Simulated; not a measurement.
Values are calculated unless marked as measured or tabulated.
Effect of the nuclear size on the curium ion Cm+, [Rn] 5f7 7s2. Code: a radial shooting solver on a logarithmic mesh with Libxc functionals. Model: Dirac Kohn-Sham, PBE, spin-unpolarised, spherical densities, finite nucleus; open shells fill j = l - 1/2 first; Fermi nuclear charge, rms radius 5.8153 fm. The rms radius is varied about that value; shifts are against it.

rms radius (fm),total energy shift (eV),density at nucleus (e/bohr^3),1s1/2 shift (meV),2s1/2 shift (meV),5p1/2 shift (meV),6s1/2 shift (meV),6p1/2 shift (meV),7s1/2 shift (meV),7p1/2 (empty) shift (meV)
4.7162,-188,9.887e+06,-71800,-12600,-11.4,-40.1,1.42,-3.50,1.43
5.3617,-79.4,9.124e+06,-30300,-5340,-4.83,-16.9,0.595,-1.48,0.605
5.8153,0,8.671e+06,0.000,0.000,0.000,0.000,0.000,0.000,0.000
6.2514,78.6,8.287e+06,30000,5280,4.81,16.7,-0.583,1.46,-0.598
6.7923,179,7.865e+06,68400,12000,11.0,38.1,-1.32,3.33,-1.36

Slopes of the eigenvalues against <r^2> in GHz/fm^2, as finite differences over the two radii next to the reference (eigenvalue slopes, not the field-shift constants of lines): 1s1/2 1410000, 2s1/2 249000, 5p1/2 226, 6s1/2 787, 6p1/2 -27.6, 7s1/2 68.9, 7p1/2 (empty) -28.2.

Time and hardware: 5 timed runs behind this took 0.33 to 0.5 s of wall time each (median 0.42 s), on one thread (processor not recorded).
